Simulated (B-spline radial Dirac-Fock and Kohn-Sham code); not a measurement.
## Core and valence levels of Rn²⁵⁺

System: radon as Rn²⁵⁺ in the configuration [Kr] 4d10 4f14 5s1; nuclear rms radius 5.6915 fm (A = 222).

The computed values come from an atomic code on a B-spline grid: Dirac-Fock (average of configuration) total-energy differences with a finite nucleus, the Breit interaction including its frequency dependence, and self-energy and vacuum-polarisation corrections. Correlation energy is missing from these numbers. Energies are counted from the vacuum level. Subshells whose hole state is unreliable or did not converge are left out.

All terms are in eV, carry their sign (relaxation lowers the binding energy) and add up to the binding energy; ⟨r⟩ is the mean radius of the orbital in the initial state.

| subshell | −ε (Koopmans) | relaxation | Gaunt | retardation | self-energy | vacuum polarisation | binding energy | ⟨r⟩ (bohr) |
| --- | --- | --- | --- | --- | --- | --- | --- | --- |
| 1s | 99755.7 | -84.87 | -419.48 | 39.83 | -261.23 | 59.34 | 99089.3 | 0.015 |
| 2s | 18861.8 | -46.18 | -49.38 | 3.73 | -40.91 | 8.85 | 18737.9 | 0.062 |
| 2p1/2 | 18144.1 | -51.10 | -83.88 | 8.44 | -2.37 | 0.79 | 18016.0 | 0.051 |
| 2p3/2 | 15387.4 | -46.38 | -54.98 | 12.58 | -3.62 | -0.27 | 15294.7 | 0.060 |
| 3s | 5184.3 | -21.71 | -9.76 | 0.74 | -9.61 | 2.05 | 5146.0 | 0.162 |
| 3p1/2 | 4860.7 | -22.68 | -16.61 | 1.44 | -0.81 | 0.20 | 4822.2 | 0.153 |
| 3p3/2 | 4228.4 | -20.18 | -10.56 | 2.54 | -0.96 | -0.08 | 4199.2 | 0.170 |
| 3d3/2 | 3710.5 | -23.35 | -7.65 | 0.77 | 0.60 | -0.09 | 3680.8 | 0.147 |
| 3d5/2 | 3579.1 | -22.49 | -5.43 | 0.84 | 0.26 | -0.08 | 3552.2 | 0.152 |
| 4p1/2 | 1603.9 | -5.15 | -4.07 | 0.37 | -0.19 | 0.05 | 1594.9 | 0.354 |
| 4p3/2 | 1440.5 | -4.11 | -2.47 | 0.65 | -0.23 | -0.02 | 1434.3 | 0.386 |
| 4d3/2 | 1207.8 | -4.30 | -1.51 | 0.16 | 0.15 | -0.02 | 1202.3 | 0.385 |
| 4d5/2 | 1176.7 | -3.98 | -0.99 | 0.18 | 0.07 | -0.02 | 1172.0 | 0.395 |
| 4f5/2 | 872.1 | -4.50 | -0.25 | 0.00 | 0.12 | -0.02 | 867.5 | 0.386 |
| 4f7/2 | 864.5 | -4.32 | -0.02 | 0.00 | 0.09 | -0.02 | 860.3 | 0.390 |
| 5s | 776.7 | -0.43 | -0.77 | 0.07 | -0.75 | 0.16 | 775.0 | 0.701 |

For the deepest level, K (1s), the Breit terms make up -0.383 % of the binding energy, QED -0.204 % and orbital relaxation -0.086 %.

Spin-orbit splittings: 2p 2721.3 eV, 3p 623.0 eV, 3d 128.7 eV, 4p 160.6 eV, 4d 30.31 eV, 4f 7.21 eV.

Going to the tabulated ground configuration of the next ion removes an electron from O1 (5s), computed at 775.0 eV. NIST lists 800 ± 40 eV as the ionisation energy of this species (theoretical), +24.98 eV from the computed value, within the stated uncertainty.
